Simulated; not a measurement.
Reactions of C$_{3}$H$_{7}$BO (`BCC(C)=O`).

Gas-phase electronic energies from the program, PBE0-D4/def2-TZVP geometries. CCSD(T)/CBS is the MP2 limit (def2-TZVPP, def2-QZVPP) plus CCSD(T) − MP2 in def2-TZVPP, frozen cores. This one scheme is used for every species, atoms too. DFT in def2-TZVPP. B3LYP here is the variant with VWN-RPA as its local correlation; programs differ in this. No spin–orbit coupling; open shells (•) take unrestricted orbitals. Spin–orbit coupling would lower the free atoms: a little for B, C, O. For Se outer-core shells are correlated without core-valence functions, so the limit isn't a true one: a few kJ/mol of doubt a bond, and 10 to 20 or more in all where bonds break to atoms. Scalar relativity is left out up to krypton. Each species was taken in one conformer, which may not be the lowest.

```csv
reaction,PBE0-D4 (eV),ωB97X-V (eV),HF/CBS(def2) (eV),B3LYP-D4 (eV)
`BCC(C)=O` → `BCC1CO1`,1.23,1.24,1.48,1.39
`BCC(C)=O` → `CB(C)C=O`,-0.34,-0.29,-0.21,-0.35
`BCC(C)=O` + `CO[SiH2]N` → `BN[SiH2]OC` + acetone,-1.31,-1.31,-1.36,-1.35
`BCC(C)=O` + `OCO` → `BCOCO` + acetaldehyde,0.79,0.74,0.70,0.72
`BCC(C)=O` → `CC1CB1O`,-0.97,-0.83,-0.52,-0.78
`BCC(C)=O` → B• + 3 C• + 7 H• + O•,50.23,49.97,37.38,50.00
`BCC(C)=O` + H₂ → `BCC=O` + CH₄,-0.41,-0.41,-0.60,-0.44
`BCC(C)=O` + `CNCF` → `BN(C)CF` + acetone,-1.40,-1.40,-1.37,-1.44
`BCC(C)=O` + `C[SiH2]N[SiH3]` → `BN([SiH3])[SiH2]C` + acetone,-1.26,-1.25,-1.20,-1.29
`BCC(C)=O` + H₂Se → `CC(=O)[SeH]` + `BC`,-0.12,-0.04,0.07,-0.16
```

(1) Give the CCSD(T)/CBS values in the same order. (An estimate is asked.)

Largest T1 diagnostic: 0.014, for `BCC=O`.

## Answers

(1) Computed: 1.30, -0.32, -1.32, 0.80, -0.87, 49.72, -0.41, -1.45, -1.28, -0.08 eV.

Wall times of runs on species here (2 to 15 atoms): PBE0-D4/def2-TZVPP single point (20 runs), 0.05 to 8 s each on 2 to 4 threads, plus one NVIDIA H100 GPU for one of the runs; PBE0-D4/def2-TZVP vibrational analysis (14 runs), 0.15 s to 4.7 min each on 2 to 4 threads, plus one NVIDIA H100 GPU for one of the runs. They ran on various AMD EPYC, Arm Neoverse and Intel Xeon processors (where recorded). Some hosts and some GPUs were shared, so the times are rough. The program was a development build.
